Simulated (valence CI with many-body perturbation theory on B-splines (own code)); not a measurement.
# From CI to CI+MBPT in Bk64+

Computed by configuration interaction combined with many-body perturbation theory (CI+MBPT): five valence electrons over a frozen Dirac-Fock core [Ar] 3d10, a basis of 9 s, 9 p, 8 d, 6 f, 3 g, 1 h functions for each j, with the one-electron correlation potential Σ1, the two-electron term Σ2, the three-electron term Σ3, Breit, model QED; selected CI, second order for the rest (own B-spline code, finite nucleus).

The last digits are not significant, and no measured levels were compared; by estimate large intervals hold to a few tenths of a per cent, small ones and those within an open d or f shell to about a per cent. Among the levels kept, up to 520 cm⁻¹ of a level comes from second order outside the variational space, and about a tenth of that is noise between levels of different J, which matters for small intervals.

Each rung adds one term. CI alone is the Dirac-Coulomb CI over the frozen core; QED comes last and gives the full result, which names the levels. Energies are above (4s^2 4p1/2^2 4p3/2) J=3/2 on the same rung, in Ry.

Levels are named by their leading jj configuration (3d3/2^4 stands for four electrons in 3d with j = 3/2), which in mixed levels can hold well under half, so a name can repeat and another be missing. Letters in brackets count levels of one name in rising energy.

```csv
Level,CI alone,+ Σ1,+ Σ2,+ Σ3,+ Breit,Full
(4s^2 4p1/2^2 4d3/2) J=3/2,17.732,17.704,17.681,17.683,17.651,17.581
(4s^2 4p1/2^2 4d5/2) J=5/2,24.761,24.748,24.689,24.690,24.548,24.491
(4s^2 4p1/2 4p3/2^2) J=3/2,30.009,30.051,30.090,30.092,29.766,29.779
(4s^2 4p1/2 4p3/2^2) J=5/2,30.590,30.632,30.664,30.665,30.327,30.340
(4s^2 4p1/2 4p3/2^2) J=1/2,31.337,31.379,31.403,31.402,31.081,31.093
(4s 4p1/2^2 4p3/2^2) J=5/2,42.207,42.232,42.260,42.267,42.156,41.908
(4s 4p1/2^2 4p3/2^2) J=1/2,43.894,43.920,43.917,43.920,43.817,43.574
(4s^2 4p1/2^2 4f5/2) J=5/2,44.003,43.984,43.923,43.908,43.715,43.643
(4s 4p1/2^2 4p3/2^2) J=3/2,44.062,44.087,44.064,44.068,43.946,43.713
(4s^2 4p1/2^2 4f7/2) J=7/2,46.182,46.175,46.116,46.098,45.834,45.769
(4s^2 4p1/2 4p3/2 4d3/2) J=5/2 [a],47.623,47.636,47.656,47.661,47.288,47.230
(4s^2 4p1/2 4p3/2 4d3/2) J=3/2 [a],47.724,47.738,47.749,47.754,47.391,47.330
(4s^2 4p1/2 4p3/2 4d3/2) J=1/2 [a],47.712,47.726,47.742,47.748,47.391,47.332
(4s^2 4p1/2 4p3/2 4d3/2) J=7/2,48.246,48.259,48.275,48.278,47.891,47.833
(4s^2 4p1/2 4p3/2 4d3/2) J=5/2 [b],49.917,49.931,49.868,49.867,49.499,49.439
(4s^2 4p1/2 4p3/2 4d3/2) J=3/2 [b],50.188,50.203,50.112,50.110,49.765,49.691
(4s^2 4p1/2 4p3/2 4d3/2) J=1/2 [b],50.249,50.264,50.186,50.186,49.837,49.770
(4s^2 4p1/2 4p3/2 4d5/2) J=7/2 [a],53.769,53.798,53.815,53.821,53.353,53.309
(4s^2 4p1/2 4p3/2 4d5/2) J=9/2,54.451,54.481,54.492,54.496,54.007,53.963
```

How does the ionisation energy move along the ladder, and which term matters most?

CI alone 4449.8, + Σ1 4451.5, + Σ2 4452.1, + Σ3 4451.7, + Breit 4447.5, + QED 4446.8 eV. The largest step is Breit, -4.2 eV. NIST lists 4445 ± 24 eV (theoretical).

Run time: the run behind this needed 4.3 min of wall time on one thread of Arm Neoverse V1. The host was shared, so the time is rough.
